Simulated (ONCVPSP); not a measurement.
# Pseudopotential generation for Tb (Z = 65): ONCV, PBE, scalar-relativistic.

ONCVPSP 4.0.1 was run on this input:

```
# ATOM AND REFERENCE CONFIGURATION
# atsym  z   nc   nv     iexc    psfile
  Tb 65.00    9    4        4      upf
#
#   n    l    f
    1    0    2.00
    2    0    2.00
    2    1    6.00
    3    0    2.00
    3    1    6.00
    3    2   10.00
    4    0    2.00
    4    1    6.00
    4    2   10.00
    4    3    9.00
    5    0    2.00
    5    1    6.00
    6    0    1.00
#
# PSEUDOPOTENTIAL AND OPTIMIZATION
# lmax
    3
#
#   l,   rc,      ep,       ncon, nbas, qcut
    0    2.35    0.00    4    8    4.80
    1    1.50    0.00    4    7    5.70
    2    1.80    0.22    3    7    6.10
    3    0.70    0.00    4    7   18.00
#
# LOCAL POTENTIAL
# lloc, lpopt,  rc(5),   dvloc0
    4    5    0.65    0.00
#
# VANDERBILT-KLEINMAN-BYLANDER PROJECTORs
# l, nproj, debl
    0    2    2.00
    1    2    3.50
    2    2    1.40
    3    3    2.80
#
# MODEL CORE CHARGE
# icmod, fcfact, rcfact
    3    3.25    1.70
#
# LOG DERIVATIVE ANALYSIS
# epsh1, epsh2, depsh
   -3.00    5.00    0.02
#
# OUTPUT GRID
# rlmax, drl
    6.00    0.01
#
# TEST CONFIGURATIONS
# ncnf
    4
# nvcnf
#   n    l    f
    4
    4    3    9.00
    5    0    2.00
    5    1    6.00
    6    0    2.00
#
    4
    4    3    9.00
    5    0    2.00
    5    1    6.00
    6    0    0.00
#
    4
    4    3    8.00
    5    0    2.00
    5    1    6.00
    6    0    0.00
#
    4
    4    3    9.00
    5    0    1.00
    5    1    6.00
    6    0    2.00
#
```

Command:

```bash
oncvpsp.x < Tb.dat > Tb.out
```

The program printed (shortened: citation, most of the input echo, consistency checks and plot data are left out):

```
[... start of the log left out ...]
   4   3       -0.344426       -0.259394    789.54

 Testing for highly-localized positive-energy ghosts
       l    <radius>/rc     E Basis Diag.   E Cutoff

       2        0.255810        1.088914     79.14  WARNING - GHOST(+)

       3        0.550052        5.615971    789.54  WARNING - GHOST(+)

       3        0.855120      200.664271    789.54  WARNING - GHOST(+)

Test configuration 0

   n   l     f        eae           eps        diff
   1   0  2.0000-1906.13748793
   2   0  2.0000 -316.16875498
   2   1  6.0000 -280.94768282
   3   0  2.0000  -70.30461304
   3   1  6.0000  -59.44467714
   3   2 10.0000  -45.30430578
   4   0  2.0000  -14.11037391
   4   1  6.0000  -10.53598553
   4   2 10.0000   -5.63216376
   4   3  9.0000   -0.34474745   -0.34442607    3.21D-04
   5   0  2.0000   -1.98082257   -1.98082172    8.50D-07
   5   1  6.0000   -1.14769798   -1.14770562   -7.64D-06
   6   0  1.0000   -0.32115962   -0.32115864    9.83D-07

    Total energies and differences
      AE_ref= -1.17087145D+04  AE_tst= -1.17087145D+04  dif=  0.00D+00
      PS_ref= -1.29941665D+02  PS_tst= -1.29941665D+02  dif= -3.69D-13
      PSP excitation error=  3.69D-13

Test configuration 1

sratom123: lschfb convergence ERROR n,l,iter=   4   3   4
```

The run stopped because the all-electron bound-state solver failed for one shell.

The run took about 4.5 s on one core of a shared server CPU.
